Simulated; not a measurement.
Values are calculated unless marked as measured or tabulated.
All-electron atom: Kr16+ in [Ar] 3d2.

Code: a radial shooting solver on a logarithmic mesh with Libxc functionals. Model: Dirac Kohn-Sham, BLYP, spin-unpolarised, spherical densities, point nucleus; open shells are shared between the two j in proportion to 2j + 1; speed of light set to 411.108 atomic units (3 times the physical value, a model run).

Energy parts (hartree):
total: -2627.51604
kinetic: 2634.69397
electron-nucleus: -5871.75056
Hartree: 687.21597
exchange-correlation: -77.67542

Orbitals (lengths in bohr, moments of r in powers of bohr; r(90%) holds 90 % of the orbital's charge):
orbital  occ.  eigenvalue (hartree)  r(90%)  small-component weight
1s1/2       2             -532.2734  0.0754                1.87e-03
2s1/2       2             -86.99005   0.287                3.72e-04
2p1/2       2             -80.71596   0.261                3.70e-04
2p3/2       4             -80.50264   0.262                3.69e-04
3s1/2       2             -26.65549   0.717                1.13e-04
3p1/2       2             -24.44623   0.717                1.09e-04
3p3/2       4             -24.40533   0.718                1.08e-04
3d3/2     0.8             -20.71824   0.686                9.89e-05
3d5/2     1.2             -20.70983   0.686                9.88e-05

The highest occupied level is 3d5/2 at -563.54 eV. The density falls to 0.001 e/bohr^3 at r = 1.36 bohr.

Timing: the calculation behind this took 0.05 s (wall time) on one thread (processor not recorded).
